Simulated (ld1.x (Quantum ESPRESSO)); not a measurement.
Building the TM potential for dysprosium (LDA (PZ), scalar-relativistic).

ld1.x (Quantum ESPRESSO) 7.5 was run on this input:

```
&input
   title='Dy', zed=66., rel=1, dft='PZ', iswitch=3,
   config='[Xe] 4f9 5d0 6s0 6p0',
   nld=4, rlderiv=3.15, eminld=-6.0, emaxld=5.0, deld=0.02
 /
 &inputp
   pseudotype=2, tm=.true., lloc=0,
   nlcc=.false.,
   file_pseudopw='Dy.UPF', file_wfcaegen='ae.wfc', file_wfcncgen='nc.wfc', file_beta='beta', file_chi='chi'
 /
4
5P  2  1   6.00   0.00  1.90  1.90  0.0
5D  3  2   0.00   0.00  2.05  2.05  0.0
4F  4  3   9.00   0.00  0.95  0.95  0.0
6S  1  0   0.00   0.00  2.90  2.90  0.0
 &test
   configts(1)='4f9 5p6 5d0 6s0 6p0'
 /
```

Command:

```bash
ld1.x < Dy.in > Dy.out
```

The program printed (shortened: banner, matrices, multipoles, cross overlaps and the repeated all-electron block are left out):

```
[... start of the log left out ...]
     s(2P/2P) =  1.000000  <r> =   0.0795  <r2> =    0.0077  r(max) =   0.0614
     s(3S/3S) =  1.000000  <r> =   0.2348  <r2> =    0.0630  r(max) =   0.2145
     s(3P/3P) =  1.000000  <r> =   0.2336  <r2> =    0.0632  r(max) =   0.2118
     s(4S/4S) =  1.000000  <r> =   0.5297  <r2> =    0.3168  r(max) =   0.4955
     s(4P/4P) =  1.000000  <r> =   0.5611  <r2> =    0.3583  r(max) =   0.5145
     s(3D/3D) =  1.000000  <r> =   0.2122  <r2> =    0.0529  r(max) =   0.1734
     s(5S/5S) =  1.000000  <r> =   1.2733  <r2> =    1.8214  r(max) =   1.1449
     s(5P/5P) =  1.000000  <r> =   1.4783  <r2> =    2.4708  r(max) =   1.2974
     s(4D/4D) =  1.000000  <r> =   0.6080  <r2> =    0.4291  r(max) =   0.5341
     s(4F/4F) =  1.000000  <r> =   0.8050  <r2> =    0.8403  r(max) =   0.5341
     s(5D/5D) =  1.000000  <r> =   2.1029  <r2> =    5.0773  r(max) =   1.7513
     s(6S/6S) =  1.000000  <r> =   2.9946  <r2> =    9.9918  r(max) =   2.7465
     s(6P/6P) =  1.000000  <r> =   3.5680  <r2> =   14.2336  r(max) =   3.2718

     ------------------------ End of All-electron run ------------------------

     --------------------- Generating NC pseudopotential ---------------------

      Generating local pot.: lloc=0, matching radius rcloc =   2.9000

      Wfc   5P  rcut= 1.888  Using Troullier-Martins method

      Wfc   5D  rcut= 2.035  Using Troullier-Martins method

      Wfc   4F  rcut= 0.961  Using Troullier-Martins method

     ------------------- End of pseudopotential generation -------------------

     Computing logarithmic derivative in   3.13182

 %%%%%%%%%%%%%%%%%%%%%%%%%%%%%%%%%%%%%%%%%%%%%%%%%%%%%%%%%%%%%%%%%%%%%%%%%%%%%%
     Error in routine run_pseudo (1):
     Errors in PS-KS equation
 %%%%%%%%%%%%%%%%%%%%%%%%%%%%%%%%%%%%%%%%%%%%%%%%%%%%%%%%%%%%%%%%%%%%%%%%%%%%%%

     stopping ...
```

The run stopped because the pseudo-atom solver did not find the valence states with the expected number of nodes, which is the usual sign of a ghost state.

The run took about 0.46 s on one core of a shared server CPU.
